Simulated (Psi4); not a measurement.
Someone meant to run MP2/pcseg-1 (Psi4) on H$_{3}$OSi, charge +1, singlet, geometry from GFN2-xTB.

Psi4 was given this input:
```
memory 2 GB

molecule mol {
1 1
O     0.96806077   -0.29274694   -0.01801030
Si   -0.52671752    0.13783196    0.00849571
H     1.90715119   -0.08140312   -0.00537859
H    -0.91460201    1.53346203    0.09340103
H    -0.90304015   -0.39207132   -0.02362334
}

set {
  basis pcseg-1
  reference rhf
}

energy('mp2')
print_variables()
```

What the program printed (banner, timings and long lists left out):

```
    SCF Algorithm Type (re)set to DF.

   => Loading Basis Set <=

    Name: PCSEG-1
    Role: ORBITAL
    Keyword: BASIS

         ---------------------------------------------------------
                                   SCF
               by Justin Turney, Rob Parrish, Andy Simmonett
                          and Daniel G. A. Smith
                              RHF Reference
         ---------------------------------------------------------

  ==> Geometry <==

    Molecular point group: c1
    Full point group: C1

    Geometry (in Angstrom), charge = 1, multiplicity = 1:

       Center              X                  Y                   Z               Mass
    ------------   -----------------  -----------------  -----------------  -----------------
         O            0.950222365898    -0.297894992082    -0.018319132240    15.994914619570
         SI          -0.544555924102     0.132683907918     0.008186877760    27.976926534650
         H            1.889312785898    -0.086551172082    -0.005687422240     1.007825032230
         H           -0.932440414102     1.528313977918     0.093092197760     1.007825032230
         H           -0.920878554102    -0.397219372082    -0.023932172240     1.007825032230

  Running in c1 symmetry.

  Rotational constants: A =      7.99799  B =      0.55438  C =      0.51844 [cm^-1]
  Rotational constants: A = 239773.63881  B =  16619.82529  C =  15542.50222 [MHz]
  Nuclear repulsion =   66.511084450672740

  Charge       = 1
  Multiplicity = 1
  Electrons    = 24
  Nalpha       = 12
  Nbeta        = 12

  ==> Algorithm <==

  SCF Algorithm Type is DF.
  DIIS enabled.
  MOM disabled.
  Fractional occupation disabled.
  Guess Type is SAD.
  Energy threshold   = 1.00e-08
  Density threshold  = 1.00e-08
  Integral threshold = 1.00e-12

  ==> Primary Basis <==

  Basis Set: PCSEG-1
    Blend: PCSEG-1
    Number of shells: 23
    Number of basis functions: 47
    Number of Cartesian functions: 49
    Spherical Harmonics?: true
    Max angular momentum: 2

   => Loading Basis Set <=

    Name: (PCSEG-1 AUX)
    Role: JKFIT
    Keyword: DF_BASIS_SCF

  ==> Integral Setup <==

  SCF_SUBTYPE=INCORE selected. In-core MEM_DF algorithm will be used.
  Using in-core AOs.

  ==> MemDFJK: Density-Fitted J/K Matrices <==

    J tasked:                   Yes
    K tasked:                   Yes
    wK tasked:                   No
    Algorithm:                 Core
    Schwarz Cutoff:           1E-12
[...]
  @DF-RHF Final Energy:  -364.11193932718857
    Total Energy =                       -364.1119393271885656
[...]

  //>>>>>>>>>>>>>>>>>>>>>>>>>>>>>>>>>>>//
  //               DFMP2               //
  //<<<<<<<<<<<<<<<<<<<<<<<<<<<<<<<<<<<//

   => Loading Basis Set <=

    Name: (PCSEG-1 AUX)
    Role: RIFIT
    Keyword: DF_BASIS_MP2

	 --------------------------------------------------------
	                          DF-MP2
	      2nd-Order Density-Fitted Moller-Plesset Theory

	        Rob Parrish, Justin Turney, Andy Simmonett,
	           Ed Hohenstein, and C. David Sherrill
	 --------------------------------------------------------

   => Auxiliary Basis Set <=

  Basis Set: (PCSEG-1 AUX)
    Blend: DEF2-SVP-RI
    Number of shells: 54
    Number of basis functions: 152
    Number of Cartesian functions: 173
    Spherical Harmonics?: true
    Max angular momentum: 3

	 --------------------------------------------------------
	                 NBF =    47, NAUX =   152
	 --------------------------------------------------------
	   CLASS    FOCC     OCC    AOCC    AVIR     VIR    FVIR
	   PAIRS       0      12      12      35      35       0
	 --------------------------------------------------------

	-----------------------------------------------------------
	 ==================> DF-MP2 Energies <====================
	-----------------------------------------------------------
	 Reference Energy          =    -364.1119393271885656 [Eh]
	 Singles Energy            =      -0.0000000000000000 [Eh]
	 Same-Spin Energy          =      -0.0677616620195771 [Eh]
	 Opposite-Spin Energy      =      -0.2206970792123830 [Eh]
	 Correlation Energy        =      -0.2884587412319601 [Eh]
	 Total Energy              =    -364.4003980684205430 [Eh]
	-----------------------------------------------------------
	 ================> DF-SCS-MP2 Energies <==================
	-----------------------------------------------------------
	 SCS Same-Spin Scale       =       0.3333333333333333 [-]
	 SCS Opposite-Spin Scale   =       1.2000000000000000 [-]
	 SCS Same-Spin Energy      =      -0.0225872206731924 [Eh]
	 SCS Opposite-Spin Energy  =      -0.2648364950548596 [Eh]
	 SCS Correlation Energy    =      -0.2874237157280520 [Eh]
	 SCS Total Energy          =    -364.3993630429166046 [Eh]
	-----------------------------------------------------------

  Variable Map:
  ----------------------------------------------------------------------------
[...]
  Array Variable Map:
  ----------------------------------------------------------------------------
[...]
[...]
```

Problem. Find the mistake and give the fix.

Solution. Atom 5 was placed far too close to atom 2. The run ends without an error, but with the wrong result: -364.40040 Eh against -365.50731 Eh for the correct input (694.6 kcal/mol). Signs: nuclear repulsion 66.51 Eh in place of 59.62 Eh; MP2 correlation energy -0.2885 Eh in place of -0.2769 Eh. Mend: move it back to a bonding distance.
```diff
 1 1
-O     0.96806077   -0.29274694   -0.01801030
-Si   -0.52671752    0.13783196    0.00849571
-H     1.90715119   -0.08140312   -0.00537859
-H    -0.91460201    1.53346203    0.09340103
-H    -0.90304015   -0.39207132   -0.02362334
+O     0.968061   -0.292747   -0.018010
+Si   -0.526718    0.137832    0.008496
+H     1.907151   -0.081403   -0.005379
+H    -0.914602    1.533462    0.093401
+H    -1.362990   -1.039731   -0.062880
 }
```
